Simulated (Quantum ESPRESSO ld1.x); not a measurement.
All-electron atom: Ce41+ in [Ne] 3s2 3p5. All-electron calculation, scalar-relativistic Kohn-Sham, LDA (Slater exchange, Perdew-Wang correlation), spin-polarised, spherical densities, point nucleus; open shells are filled with parallel spins first. Program: ld1.x of Quantum ESPRESSO 7.5.

Normalised radial functions P(r) = r R(r), r in bohr:

r,2s down,2p down,3p up
0.0008653,0.3389,0.0063,0.0034
0.001074,0.4068,0.0092,0.0050
0.001333,0.4868,0.0133,0.0072
0.001667,0.5839,0.0196,0.0106
0.00207,0.6923,0.0286,0.0154
0.002568,0.8155,0.0415,0.0225
0.003188,0.9531,0.0604,0.0326
0.003956,1.1025,0.0876,0.0474
0.00495,1.2645,0.1286,0.0695
0.006143,1.4185,0.1855,0.1001
0.007624,1.5560,0.2660,0.1434
0.009462,1.6565,0.3784,0.2036
0.01174,1.6922,0.5327,0.2859
0.01469,1.6235,0.7487,0.4000
0.01823,1.4150,1.0210,0.5421
0.02263,1.0304,1.3617,0.7159
0.02809,0.4479,1.7661,0.9141
0.03514,-0.3536,2.2290,1.1234
0.04361,-1.2536,2.6696,1.2881
0.05413,-2.1535,3.0303,1.3543
0.06718,-2.8782,3.2200,1.2445
0.08337,-3.2456,3.1550,0.8862
0.1043,-3.1288,2.7795,0.2227
0.1295,-2.5685,2.1697,-0.6287
0.1607,-1.7630,1.4549,-1.4943
0.1994,-0.9817,0.8093,-2.0996
0.2475,-0.4255,0.3575,-2.2165
0.3096,-0.1296,0.1134,-1.8016
0.3843,-0.0281,0.0261,-1.1286
0.4769,-0.0038,0.0039,-0.5228
0.5919,-0.0003,0.0003,-0.1691
0.7346,0.0000,0.0000,-0.0354

2s down: eigenvalue -8814.1 eV, 1 radial node at r = 0.0320 bohr, <r> = 0.104 bohr, 90 % of the charge inside 0.161 bohr. 2p down: eigenvalue -8163.7 eV, 0 radial nodes, <r> = 0.0913 bohr, 90 % of the charge inside 0.148 bohr. 3p up: eigenvalue -3175.9 eV, 1 radial node at r = 0.111 bohr, <r> = 0.248 bohr, 90 % of the charge inside 0.368 bohr.

Run time: the run behind this took 0.59 s (wall time) on one thread (processor not recorded).
